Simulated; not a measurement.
Q: Name a neutral molecule of C, F, In, P and H with LUMO energy (B3LYP/def2-TZVPP) between -1.50 and -1.20 eV and LUMO energy (PBE0/def2-TZVPP) between -1.00 and -0.70 eV (PBE0-D4/def2-TZVP geometry).

A: `CC[P+](CC)(CC)[In-]([F])([F])[F]` (-1.26 eV, -0.89 eV). Other molecules can fit too; these were computed, each in one conformer that needn't be the lowest.

B3LYP here is the variant with VWN-RPA as its local correlation; programs differ in this.

Wall-clock time of a run on this molecule: PBE0-D4/def2-TZVP relaxation, 39 s. It ran on one NVIDIA H100 GPU, with 11 threads of AMD EPYC 7R13. Shared host; development build.
